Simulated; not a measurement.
Species: Cf IV. Configuration: [Rn] 5f9. All-electron calculation, scalar-relativistic Kohn-Sham, LDA (Slater exchange, VWN5 correlation), spin-polarised, spherical densities, finite nucleus; open shells are filled with parallel spins first (spin-orbit coupling, left out, can overturn this in heavy ions); Fermi nuclear charge, rms radius 5.84 fm (estimated from 0.836 A^(1/3) + 0.57 fm). Program: a radial shooting solver on a logarithmic mesh with Libxc functionals.

Unscreened Slater integrals over Kohn-Sham orbitals (hartree). They are taken over the spin-up orbitals.

\begin{tabular}{lr}
integral & value \\ \hline
F0(5f,5f) & 0.81564 \\
F2(5f,5f) & 0.40498 \\
F4(5f,5f) & 0.26433 \\
F6(5f,5f) & 0.19403 \\
F0(5f,6p) & 0.64192 \\
F2(5f,6p) & 0.28206 \\
G2(5f,6p) & 0.18142 \\
G4(5f,6p) & 0.13471 \\
F0(5f,6s) & 0.74186 \\
G3(5f,6s) & 0.23048 \\
F0(6p,6p) & 0.56632 \\
F2(6p,6p) & 0.31034 \\
F0(6p,6s) & 0.61969 \\
G1(6p,6s) & 0.38131 \\
F0(6s,6s) & 0.70029 \\
\end{tabular}

Derived for the open shells (J is the average intra-shell exchange parameter used in DFT+U). 5f: F4/F2 = 0.653, F6/F2 = 0.479, J = (286 F2 + 195 F4 + 250 F6)/6435 = 0.03355 hartree.

Run time: the calculation behind this took 0.35 s (wall time) on one thread (processor not recorded).
